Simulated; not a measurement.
All-electron atom: Pa LXXII in [Ar] 3d2.

All-electron calculation, non-relativistic Kohn-Sham, LDA (Slater exchange, Perdew-Wang correlation), spin-unpolarised, spherical densities, point nucleus; relativity is left out, which matters for an element this heavy. Program: a radial shooting solver on a logarithmic mesh with Libxc functionals.

Energy parts (hartree):
| part | energy |
|---|---|
| total | -19289.4682 |
| kinetic | 19287.3259 |
| electron-nucleus | -40372.6175 |
| Hartree | 2001.0950 |
| exchange-correlation | -205.2716 |

Orbitals (lengths in bohr, moments of r in powers of bohr):
orbital  occ.  eigenvalue (hartree)  <1/r>
1s          2             -3814.169  90.41
2s          2             -825.1746  21.61
2p          6             -806.7768  21.61
3s          2             -332.2178  9.043
3p          6             -324.6348  9.005
3d          2             -312.2447  8.912

The highest occupied level is 3d at -8496.6 eV. The density falls to 0.001 e/bohr^3 at r = 0.50 bohr. Summed over all electrons, <r^2> = 0.3007 bohr^2, which gives a Langevin (diamagnetic) susceptibility term of -0.238 x 10^-6 cm^3/mol. The electron density at the nucleus is 5.416e+05 e/bohr^3.

The run behind this took 0.05 s on one thread (processor not recorded).
